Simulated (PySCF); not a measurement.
F2GaH4NO, neutral, multiplicity 1.

```xyz
9

Ga     0.0057    -0.1918     0.0000
F      0.9342    -0.4695    -1.4751
F      0.9342    -0.4695     1.4751
O     -1.7617    -0.4757     0.0000
H     -2.0332    -1.3975     0.0000
N     -0.0795     1.8555     0.0000
H      0.3766     2.2362     0.8298
H      0.3766     2.2362    -0.8298
H     -1.0606     2.1391     0.0000
```

Coordinates come from a PBE0-D3(BJ)/def2-SVP optimisation. The structure was generated by enumeration; whether it is a known compound was not checked. One conformer was computed; it need not be the lowest.

These are B3LYP/pcSseg-1 in PySCF values and carry that method's errors. Non-relativistic, no solvent.

Computed absolute GIAO shielding of each atom: isotropic value and principal components (ppm):
```csv
atom,σ(iso),σ11,σ22,σ33,span
Ga1,1572.7,1384.3,1609.9,1723.9,339.6
F2,371.1,328.4,351.9,433.1,104.6
F3,371.1,328.4,351.9,433.1,104.6
O4,323.9,305.5,325.0,341.1,35.6
H5,31.0,21.6,24.6,46.7,25.0
N6,230.5,229.8,230.7,231.0,1.2
H7,29.3,22.7,25.7,39.6,16.9
H8,29.3,22.7,25.7,39.6,16.9
H9,29.1,21.9,26.4,39.0,17.1
```
